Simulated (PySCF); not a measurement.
Compound: PPSbSb tetrahedron, Sb2P2.
Bonds: P1–P2, P1–Sb3, P1–Sb4, P2–Sb3, P2–Sb4, Sb3–Sb4.

The closed-shell ground state was solved at several levels (PySCF, density fitting, gas phase). Isolated species at its PBE0-D3(BJ)/def2-SVP geometry, gas phase. Atoms past krypton carry effective core potentials; spin–orbit coupling is left out.

```json
{"level": "PBE0/pcSseg-1 (def2-TZVP on Sb)", "basis functions": "148", "total energy (Eh)": "-1163.0464", "HOMO (eV)": "-6.70", "LUMO (eV)": "-1.68", "gap (eV)": "5.02", "dipole (D)": "1.60"}
{"level": "wB97X-D/def2-SVPD", "basis functions": "112", "total energy (Eh)": "-1163.1946", "HOMO (eV)": "-8.25", "LUMO (eV)": "-0.11", "gap (eV)": "8.14", "dipole (D)": "1.68"}
```

(1) What might B3LYP/pcSseg-1 (def2-TZVP on Sb) (148 basis functions) give for the same quantities?

(2) Over all these levels, which gives the widest orbital gap and which the narrowest?

(3) How far do the dipole and the HOMO energy spread over the levels?

Answers

(1) Total energy -1163.4710 Eh, HOMO -6.44 eV, LUMO -1.82 eV, gap 4.62 eV, dipole 1.51 D.

(2) wB97X-D/def2-SVPD (range-separated hybrid) has the widest, 8.14 eV, and B3LYP/pcSseg-1 (def2-TZVP on Sb) (global hybrid, 20 % exact exchange) the narrowest, 4.62 eV. Functional and basis both differ between the two, so the spread mixes both effects.

(3) The dipole runs from 1.51 to 1.68 D (mean 1.60 D) and the HOMO from -8.25 to -6.44 eV.

wB97X-D is run here without its empirical dispersion term; that term would change no orbital, density or response property at a fixed geometry.

Wall times with 4 atoms in the input: B3LYP/pcSseg-1 Sb:def2-TZVP NMR shielding, 17 s; PBE0/pcSseg-1 Sb:def2-TZVP NMR shielding, 22 s; TDDFT wB97X-D/def2-SVPD, 41 s. They ran on one thread of Arm Neoverse V1. The times give a sense of scale, and aren't a controlled comparison. The hosts were shared with other jobs.
